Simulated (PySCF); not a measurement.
Vertical ionisation of several complexes

Computed with PySCF 2.14.0, B3LYP, def2-SVP on the ligands and scalar-relativistic core potentials on the metal (def2; Stuttgart 1997 for actinides; CRENBL for Ra), no spin-orbit coupling, vacuum. One electron is taken off at the relaxed geometry; the lower of the one or two spin states computed is given. Charges are Mulliken's.

| compound | state | point group | M–first ligand (Å) | ionisation energy (eV) | −ε(HOMO) (eV) | state after | change of charge on M (e) | spin on M after (e) |
| --- | --- | --- | --- | --- | --- | --- | --- | --- |
| TlBr | singlet | C∞v | 2.694 | 9.40 | 6.91 | doublet | 0.48 | 0.25 |
| Hg(CN)2 | singlet | D∞h | 2.031 | 12.04 | 9.68 | doublet | 0.22 | 0.01 |
| Pb(NH2)2 | singlet | C2 | 2.161 | 7.85 | 5.68 | doublet | 0.34 | -0.18 |
| WO(OH)4 | singlet | C1, nearly Cs | 1.735 | 10.80 | 8.50 | doublet | 0.18 | -0.25 |
| OsS3F2 | singlet | D3h | 2.128 | 10.06 | 8.01 | doublet | 0.03 | -0.59 |

Q: What follows for compound WO2Br2, state singlet, point group C2v, M–first ligand (Å) 1.704?

A: ionisation energy (eV): 11.27, −ε(HOMO) (eV): 9.06, state after: doublet, change of charge on M (e): 0.07, spin on M after (e): -0.17.

One start shape was tried for each compound. Distances are means of the shortest metal–ligand contacts. Open shells may have lower solutions than those found. Where the spin on M lies well between 0 and 1 the hole is shared, which such functionals overdo.

Run times: 19 timed runs behind this (inputs of 2 to 10 atoms) took 0.6 s to 3.3 min of wall time each (median 14 s), on 2 threads of various AMD EPYC and Arm Neoverse processors. The hosts were shared with other jobs, which can slow a run.
